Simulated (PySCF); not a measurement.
These compounds are isomers of formula C4H5FO3Si.

A. SMILES O=CC1=C(O[SiH2]O)[C@@H]1F
B. `O=CO[C@@H]1C=C(F)[SiH2]O1`
C. SMILES C1OC(=O)C([SiH2]F)=CO1
D. SMILES O=C/C=C(/F)[SiH2]OC=O

Spectrum 1. $^{13}$C{$^{1}$H} NMR (computed): δ 204.6 (C), 200.8 (CH), 163.6 (CH), 127.8 (CH).

Spectrum 2. $^{13}$C{$^{1}$H} NMR (computed): δ 186.4 (CH), 166.2 (C), 94.6 (C), 70.7 (CH).

Spectrum 3. $^{13}$C{$^{1}$H} NMR (computed): δ 182.0 (C), 164.2 (CH), 131.0 (CH), 94.9 (CH).

Spectrum 4. $^{13}$C{$^{1}$H} NMR (computed): δ 172.5 (CH), 166.1 (C), 107.8 (C), 93.4 (CH2).

Calculated, not measured (PySCF): coordinates at the GFN2-xTB level, GIAO PBE0/pcSseg-1 shieldings. Averaged over atoms made equivalent by symmetry, fast rotation or ring inversion, a single conformation, non-relativistic Hamiltonian, gas phase.

Shifts are taken against calculated references (same method and geometry level): TMS for $^{13}$C. Splittings of carbon signals by F and P are missing where no couplings were computed. Shifts are as computed. Against solution values, carbons near 30 ppm lie about +3 ppm off and those near 130 ppm about +5 ppm. Of 1309 compounds with measured shifts, 239 miss one by over three times the rms of a fit or turn the order of signals round; such compounds aren't used in these exercises.

**Question.** Which spectrum belongs to which compound?

**Answer.** 1–D, 2–A, 3–B, 4–C.

- Spectrum 1 (D): 4 $^{13}$C signals; δC 204.6 is a β carbon of a C=C–C=O unit; δC 200.8 is an aldehyde carbonyl carbon.
- Spectrum 2 (A): 4 $^{13}$C signals; δC 186.4 is an aldehyde carbonyl carbon; δC 166.2 is an alkene carbon bearing oxygen.
- Spectrum 3 (B): 4 $^{13}$C signals; δC 164.2 is an ester carbonyl carbon; δC 131.0 is an alkene CH.
- Spectrum 4 (C): 4 $^{13}$C signals; δC 172.5 is an alkene carbon bearing oxygen; δC 166.1 is an ester carbonyl carbon.

Timing: 4 timed runs behind this (PBE0/pcSseg-1 NMR shielding; inputs of 14 atoms) took 42 to 53 s of wall time each, on one thread of Arm Neoverse N1 or Arm Neoverse V1. The hosts were shared with other jobs.
